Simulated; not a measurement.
## Reading a saddle point

A first-order saddle point of CH₅ClOSi, closed shell, PBE0-D4/def2-TZVP, with one imaginary mode of 1518i cm⁻¹:

```xyz
9
angstrom
Si -0.9140 1.2992 0.2627
O 0.1125 0.1561 -0.7316
C 0.8795 -0.8968 -0.1491
H 0.4459 1.3652 -0.6591
H -0.8586 0.6282 1.6045
Cl -2.8714 0.9534 -0.3207
H 1.4192 -1.4162 -0.9413
H 1.5920 -0.5049 0.5812
H 0.1951 -1.5842 0.3533
```

Program: an electronic-structure code. Basis: def2-TZVPP and def2-QZVPP. Cores are frozen in the correlated methods. Extrapolation: Hartree–Fock as exp(−7.88 √X), correlation as X^−2.97.

(1) Which contacts change along the imaginary mode, and what lies on either side? (A judgement: the text doesn't fix the answer.)

(2) Which side is lower, and how far does the saddle lie above each? (To be estimated.)

T1 diagnostic: at most 0.014. The restricted Hartree–Fock reference is unstable towards an unrestricted one at one or more of these structures.

## Answers

(1) The calculation gives: The step is CH₅ClOSi ([CH3][O][SiH2][Cl]) → SiHCl ([SiH][Cl]) + CH₄O ([CH3][OH]) (still joined by a long Si–O bond), with the molecules in contact on both sides. Shortening one way: O2–H4; lengthening the same way: Si1–O2, Si1–H4.
```tsv
pair	one side (Å)	saddle (Å)	other side (Å)
O2–H4	2.49	1.26	0.96
Si1–O2	1.63	1.83	2.00
Si1–H4	1.47	1.64	2.51
```

(2) By the calculation: The side with Si1–O2, Si1–H4 short is lower by 226.5 kJ/mol; the saddle lies 334.6 kJ/mol above it and 108.2 kJ/mol above the other (CCSD(T) at an estimated basis limit (MP2 extrapolated from triple and quadruple zeta, plus CCSD(T) − MP2 in triple zeta); electronic energies).

Losses and insertions of silylenes and their heavier kin drive the gas-phase chemistry of silicon and germanium vapour deposition.

Labels in which every atom is bracketed show which atoms are joined, not bond orders.

For scale, one of the runs: CCSD(T)/def2-TZVPP, 216 basis functions, launched by `dft run in.yaml --threads 4 --pin off --events-out ev --progress --plain --max-ram 9574MiB`. Hardware: 4 CPU threads of an Arm Neoverse V2, shared host. Wall time 42 s; peak host memory 3.1 GiB.
